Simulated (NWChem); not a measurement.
```
                SMILES   formula  geometry optimised at
-  -------------------  --------  ---------------------
A           FC1=CCC=C1     C5H5F          PBE0/def2-SVP
B  O[Si@@H]1C=C[SiH2]1  C2H6OSi2    PBE-D3(BJ)/def2-SVP
C        C1(CC1)C(=O)C     C5H8O          PBE0/def2-SVP
D               BN=C=O    CH2BNO          PBE0/def2-SVP
```

Rank by dipole moment, lowest first, as NWChem gives it at B3LYP/6-311++G**. Flexible species stand in one conformer each, which need not be the lowest.

D (1.20 D), B (1.59 D), A (2.03 D), C (3.00 D)
